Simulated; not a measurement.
Results of a calculation; reference values are marked as such.
No XI, 92 electrons, occupied as [Rn] 5f6. Code: a radial shooting solver on a logarithmic mesh with Libxc functionals. Model: non-relativistic Kohn-Sham, LDA (Slater exchange, Perdew-Wang correlation), spin-unpolarised, spherical densities, point nucleus; relativity is left out, which matters for an element this heavy.

Unscreened Slater integrals over Kohn-Sham orbitals (cm^-1). Empty in this configuration: 6d.

| integral | value |
|---|---|
| F0(6p,6p) | 148290 |
| F2(6p,6p) | 82156 |
| F0(6p,6s) | 152470 |
| G1(6p,6s) | 106690 |
| F0(6p,5f) | 173450 |
| F2(6p,5f) | 69438 |
| G2(6p,5f) | 28284 |
| G4(6p,5f) | 23984 |
| F0(6p,5d) | 178580 |
| F2(6p,5d) | 62165 |
| G1(6p,5d) | 15843 |
| G3(6p,5d) | 16327 |
| F0(6p,6d) | 137910 |
| F2(6p,6d) | 74517 |
| G1(6p,6d) | 91420 |
| G3(6p,6d) | 58717 |
| F0(6s,6s) | 157200 |
| F0(6s,5f) | 181440 |
| G3(6s,5f) | 31111 |
| F0(6s,5d) | 187300 |
| G2(6s,5d) | 19918 |
| F0(6s,6d) | 140970 |
| G2(6s,6d) | 68055 |
| F0(5f,5f) | 243120 |
| F2(5f,5f) | 125550 |
| F4(5f,5f) | 84242 |
| F6(5f,5f) | 62802 |
| F0(5f,5d) | 260590 |
| F2(5f,5d) | 134020 |
| F4(5f,5d) | 90118 |
| G1(5f,5d) | 166420 |
| G3(5f,5d) | 105250 |
| G5(5f,5d) | 76077 |
| F0(5f,6d) | 156100 |
| F2(5f,6d) | 55269 |
| F4(5f,6d) | 29595 |
| G1(5f,6d) | 18362 |
| G3(5f,6d) | 17849 |
| G5(5f,6d) | 14889 |
| F0(5d,5d) | 282960 |
| F2(5d,5d) | 150220 |
| F4(5d,5d) | 103150 |
| F0(5d,6d) | 159980 |
| F2(5d,6d) | 48669 |
| F4(5d,6d) | 23865 |
| G0(5d,6d) | 9475.8 |
| G2(5d,6d) | 12688 |
| G4(5d,6d) | 11204 |
| F0(6d,6d) | 129990 |
| F2(6d,6d) | 71571 |
| F4(6d,6d) | 49675 |

Derived for the open shells (J is the average intra-shell exchange parameter used in DFT+U). 5f: F4/F2 = 0.671, F6/F2 = 0.500, J = (286 F2 + 195 F4 + 250 F6)/6435 = 10570 cm^-1.

The calculation behind this took 0.13 s of wall time on one thread (processor not recorded).
